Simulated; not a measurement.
A geometry optimisation was started from the structure below. [SH2]+, start shape: linear.

```xyz
3

S      0.0000     0.0000     0.0000
H      0.0000     0.0000     1.3117
H      0.0000     0.0000    -1.3117
```
Charge +1, spin multiplicity 2.

Q: Does this structure survive relaxation with frozen-core CCSD(T)/def2-TZVP, unrestricted, and what comes out?

A: After 4 energy evaluations the energy has fallen by 1.70 kcal/mol and the intended bonds are there, in a shape that is linear. The end point (D∞h): saddle of order 2, 1780i, 1112i cm⁻¹. The lowest imaginary mode moves mainly H2, H3. The symmetry of the start probably held the run here.
Displaced along the imaginary mode, the structure relaxes by a further 67.2 kcal/mol and now the bonds are those of the previous point, in a shape that is bent, 93° (now against before: sorted bond angles differing by up to 87°). The end point (C2v): minimum.

Final geometry:
```xyz
3

S      0.4937     0.0000     0.0000
H     -0.4406     0.0000     0.9902
H     -0.4406     0.0000    -0.9902
```

At the end point <S²> of the reference = 0.77. At the first point: This linear structure has bending modes that are not degenerate, as happens for one component of a Π or Δ state; one real determinant describes such a state only in part. At the first point: The multiplicity was held at 2; other spin states were not compared, and one may lie lower. Bonds are judged by distance (1.2 times the sum of covalent radii, 1.32 for bridging hydrogen, 1.5 where pieces are held stiffly; atoms across a flat four-ring of two O, N, S or halogen bridges, and doubly bridged s-block atoms, are not joined).
